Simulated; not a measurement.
**Nudged elastic band run: C$_{2}$H$_{8}$BN**

Input file:

```yaml
crystal:
  periodic: [false, false, false]
  atoms:
    - { symbol: B, position_ang: [-0.115601, 1.592083, 0.021454] }
    - { symbol: "N", position_ang: [-0.008978, 0.193502, 0.005028] }
    - { symbol: C, position_ang: [-0.583269, -0.67246, 1.035542] }
    - { symbol: C, position_ang: [0.689321, -0.551081, -1.043704] }
    - { symbol: H, position_ang: [0.390637, 2.223582, -0.875087] }
    - { symbol: H, position_ang: [-0.713041, 2.118717, 0.92964] }
    - { symbol: H, position_ang: [-1.315226, -1.376848, 0.593939] }
    - { symbol: H, position_ang: [-1.090071, -0.05897, 1.793767] }
    - { symbol: H, position_ang: [0.206204, -1.273672, 1.527442] }
    - { symbol: H, position_ang: [0.000172, -1.253294, -1.55242] }
    - { symbol: H, position_ang: [1.097339, 0.149952, -1.785503] }
    - { symbol: H, position_ang: [1.519512, -1.146712, -0.616099] }
basis:
  gaussian: { orbitals: "6-31G*" }
hamiltonian:
  xc: revpbe
  dispersion: d4
neb:
  order_check: false
  images: 7
  f_tol: 0.05
  max_iterations: 56
  initial_path: idpp
  final_atoms:
    - { symbol: B, position_ang: [0.05923348, 1.58993665, 0.14106065] }
    - { symbol: "N", position_ang: [0.01310874, 0.19339852, 0.02007867] }
    - { symbol: C, position_ang: [-0.75271155, -0.67047093, 0.91959593] }
    - { symbol: C, position_ang: [0.72539622, -0.55142222, -1.0190424] }
    - { symbol: H, position_ang: [-0.56303891, 2.11660738, 1.03249932] }
    - { symbol: H, position_ang: [0.71979982, 2.22006643, -0.65005638] }
    - { symbol: H, position_ang: [-1.51002861, -1.25066972, 0.35675431] }
    - { symbol: H, position_ang: [-1.26176884, -0.05719414, 1.6764589] }
    - { symbol: H, position_ang: [-0.08731499, -1.39407635, 1.43001747] }
    - { symbol: H, position_ang: [1.43866878, -1.26936681, -0.56877005] }
    - { symbol: H, position_ang: [0.01654475, -1.12993371, -1.64338447] }
    - { symbol: H, position_ang: [1.27911011, 0.1479239, -1.66121296] }
```

Command:

```bash
$ dft run input.yaml --threads 1 --pin off --max-ram 2048MiB --backend cpu --events-out ev --progress --plain --runs-dir out
```

Output, in part (warnings, iteration lines, the closing report on the highest movable image, with atoms numbered from 0):

```
NEB end point (image 0): max|allowed force component| = 9.647e-3 eV/Å (the criterion of neb.relax_end_points is 1.000e-2)
NEB end point (image 8): max|allowed force component| = 2.264e-3 eV/Å (the criterion of neb.relax_end_points is 1.000e-2)
NEB iter   1: max|band force component| = 2.919e0 eV/Å  barrier→ = 1.9767 eV  barrier← = 1.9767 eV  Δτ_max = 0.1979 Å  (238 SCF iters)
NEB iter   2: max|band force component| = 9.030e-1 eV/Å  barrier→ = 1.8409 eV  barrier← = 1.8409 eV  Δτ_max = 0.1994 Å  (194 SCF iters)
NEB iter   3: max|band force component| = 8.295e-1 eV/Å  barrier→ = 1.8631 eV  barrier← = 1.8631 eV  Δτ_max = 0.1272 Å  (194 SCF iters)
NEB iter   4: max|band force component| = 3.989e-1 eV/Å  barrier→ = 1.8057 eV  barrier← = 1.8057 eV  CI = image 4  Δτ_max = 0.0215 Å  (204 SCF iters)
NEB iter   5: max|band force component| = 1.332e-1 eV/Å  barrier→ = 1.8041 eV  barrier← = 1.8041 eV  CI = image 4  Δτ_max = 0.0199 Å  (211 SCF iters)
NEB iter   6: max|band force component| = 5.797e-2 eV/Å  barrier→ = 1.8029 eV  barrier← = 1.8029 eV  CI = image 4  Δτ_max = 0.0168 Å  (212 SCF iters)
NEB iter   7: max|band force component| = 5.360e-2 eV/Å  barrier→ = 1.8023 eV  barrier← = 1.8023 eV  CI = image 4  Δτ_max = 0.0185 Å  (212 SCF iters)
NEB iter   8: max|band force component| = 4.780e-2 eV/Å  barrier→ = 1.8014 eV  barrier← = 1.8014 eV  CI = image 4  Δτ_max = 0.0315 Å  (211 SCF iters)
NEB iter   9: max|band force component| = 9.605e-2 eV/Å  barrier→ = 1.7981 eV  barrier← = 1.7981 eV  CI = image 4  Δτ_max = 0.0158 Å  (28 SCF iters)
NEB iter  10: max|band force component| = 1.287e-1 eV/Å  barrier→ = 1.7951 eV  barrier← = 1.7951 eV  CI = image 4  Δτ_max = 0.0158 Å  (211 SCF iters)
NEB iter  11: max|band force component| = 1.655e-1 eV/Å  barrier→ = 1.7911 eV  barrier← = 1.7911 eV  CI = image 4  Δτ_max = 0.0317 Å  (211 SCF iters)
NEB iter  12: max|band force component| = 2.381e-1 eV/Å  barrier→ = 1.7809 eV  barrier← = 1.7809 eV  CI = image 4  Δτ_max = 0.0636 Å  (204 SCF iters)
NEB iter  13: max|band force component| = 3.505e-1 eV/Å  barrier→ = 1.7522 eV  barrier← = 1.7522 eV  CI = image 4  Δτ_max = 0.0317 Å  (201 SCF iters)
NEB iter  14: max|band force component| = 3.878e-1 eV/Å  barrier→ = 1.7347 eV  barrier← = 1.7347 eV  CI = image 4  Δτ_max = 0.0636 Å  (204 SCF iters)
NEB iter  15: max|band force component| = 4.262e-1 eV/Å  barrier→ = 1.6976 eV  barrier← = 1.6976 eV  CI = image 4  Δτ_max = 0.1274 Å  (202 SCF iters)
NEB iter  16: max|band force component| = 3.816e-1 eV/Å  barrier→ = 1.6244 eV  barrier← = 1.6244 eV  CI = image 4  Δτ_max = 0.1990 Å  (196 SCF iters)
NEB iter  17: max|band force component| = 3.687e-1 eV/Å  barrier→ = 1.5481 eV  barrier← = 1.5481 eV  CI = image 4  Δτ_max = 0.1985 Å  (194 SCF iters)
NEB iter  18: max|band force component| = 2.838e-1 eV/Å  barrier→ = 1.5291 eV  barrier← = 1.5291 eV  CI = image 4  Δτ_max = 0.1986 Å  (194 SCF iters)
NEB iter  19: max|band force component| = 2.700e-1 eV/Å  barrier→ = 1.5221 eV  barrier← = 1.5221 eV  CI = image 4  Δτ_max = 0.1977 Å  (200 SCF iters)
NEB iter  20: max|band force component| = 4.876e-1 eV/Å  barrier→ = 1.5203 eV  barrier← = 1.5203 eV  CI = image 4  Δτ_max = 0.0994 Å  (201 SCF iters)
NEB iter  21: max|band force component| = 1.692e-1 eV/Å  barrier→ = 1.5210 eV  barrier← = 1.5210 eV  CI = image 4  Δτ_max = 0.1984 Å  (206 SCF iters)
NEB iter  22: max|band force component| = 1.690e-1 eV/Å  barrier→ = 1.5200 eV  barrier← = 1.5200 eV  CI = image 4  Δτ_max = 0.1995 Å  (209 SCF iters)
NEB iter  23: max|band force component| = 3.398e-1 eV/Å  barrier→ = 1.5200 eV  barrier← = 1.5200 eV  CI = image 4  Δτ_max = 0.1000 Å  (206 SCF iters)
NEB iter  24: max|band force component| = 4.471e-1 eV/Å  barrier→ = 1.5200 eV  barrier← = 1.5200 eV  CI = image 4  Δτ_max = 0.1934 Å  (210 SCF iters)
NEB iter  25: max|band force component| = 1.208e-1 eV/Å  barrier→ = 1.5200 eV  barrier← = 1.5200 eV  CI = image 4  Δτ_max = 0.1807 Å  (211 SCF iters)
NEB iter  26: max|band force component| = 8.090e-2 eV/Å  barrier→ = 1.5200 eV  barrier← = 1.5200 eV  CI = image 4  Δτ_max = 0.0399 Å  (208 SCF iters)
NEB iter  27: max|band force component| = 5.995e-2 eV/Å  barrier→ = 1.5200 eV  barrier← = 1.5200 eV  CI = image 4  Δτ_max = 0.0097 Å  (214 SCF iters)
NEB iter  28: max|band force component| = 4.091e-2 eV/Å  barrier→ = 1.5200 eV  barrier← = 1.5200 eV  CI = image 4  Δτ_max = 0.0000 Å  (544 SCF iters)
Total energy: -4369.10676168 eV, -160.5617120048 hartree
Atom 0 at     0.256093     1.434840     0.364682 Å, force     0.000074     0.000464    -0.000054 eV/Å
Atom 1 at     0.259874    -0.033551     0.489067 Å, force     0.000076    -0.000278    -0.000103 eV/Å
Atom 2 at    -1.128030    -0.530495     0.484828 Å, force    -0.000155    -0.000037     0.000116 eV/Å
Atom 3 at     1.011320    -0.620063    -0.635464 Å, force    -0.000149    -0.000011     0.000025 eV/Å
Atom 4 at    -0.237678     1.962797    -0.620444 Å, force     0.000076    -0.000053     0.000080 eV/Å
Atom 5 at     0.738644     2.131033     1.230662 Å, force    -0.000107    -0.000055     0.000002 eV/Å
Atom 6 at    -1.685531    -0.300553    -0.454466 Å, force    -0.000022     0.000011    -0.000031 eV/Å
Atom 7 at    -1.688480    -0.099907     1.333813 Å, force     0.000064    -0.000015    -0.000008 eV/Å
Atom 8 at    -1.116398    -1.628637     0.616913 Å, force     0.000032     0.000020    -0.000044 eV/Å
Atom 9 at     1.040244    -1.719025    -0.513317 Å, force     0.000037    -0.000046     0.000020 eV/Å
Atom 10 at     0.572273    -0.394338    -1.636596 Å, force     0.000020    -0.000055     0.000021 eV/Å
Atom 11 at     2.054667    -0.257301    -0.625679 Å, force     0.000054     0.000053    -0.000024 eV/Å
Dipole moment:    -0.074664    -0.141087    -0.131231 e Å
```

The run converged. The band force fell under the threshold earlier too, but the program's further tests of the path sent the band on. The profile has 2 maxima (images 2, 4) with wells between them (image 3): this band takes more than one step, which may be the mechanism or a detour left from its start path. Neighbouring images differ by up to 1.4 eV, so the band resolves the path poorly. A vibrational analysis at the climbing image gives one clearly imaginary mode, 563i cm⁻¹: a first-order saddle point.

Final band (atoms are numbered from 1 in the order of the input):

```tsv
image	path coordinate (Å)	energy (eV)	dihedral H6–B1–N2–C4 (°)
0	0.00	0.00	180
1	1.91	0.13	178
2	3.82	0.16	177
3	5.73	0.14	-174
4	7.64	1.52	-120
5	8.38	1.19	-84
6	9.11	0.50	-46
7	9.85	0.08	-13
8	10.58	0.00	0
```

Time of the run: 7 min on 1 thread of Arm Neoverse V2, with other jobs on the host, peak memory 0.14 GiB.
